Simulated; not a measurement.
Hg II, 79 electrons, occupied as [Xe] 4f14 5d10 6s1. Method: Dirac Kohn-Sham, BLYP, spin-unpolarised, spherical densities, finite nucleus; Fermi nuclear charge, rms radius 5.4648 fm; computed with a radial shooting solver on a logarithmic mesh with Libxc functionals.

X-ray form factor f0, the Fourier transform of the density (f0(0) = 79):

| sin(theta)/lambda (1/angstrom) | f0 (electrons) |
|---|---|
| 0.05 | 78.088 |
| 0.1 | 75.593 |
| 0.15 | 72.073 |
| 0.2 | 68.096 |
| 0.25 | 64.065 |
| 0.3 | 60.203 |
| 0.4 | 53.317 |
| 0.5 | 47.584 |
| 0.6 | 42.800 |
| 0.8 | 35.141 |
| 1 | 29.100 |
| 1.25 | 23.314 |
| 1.5 | 19.323 |
| 2 | 14.959 |

Timing: the run behind this took 0.16 s on one thread (processor not recorded).
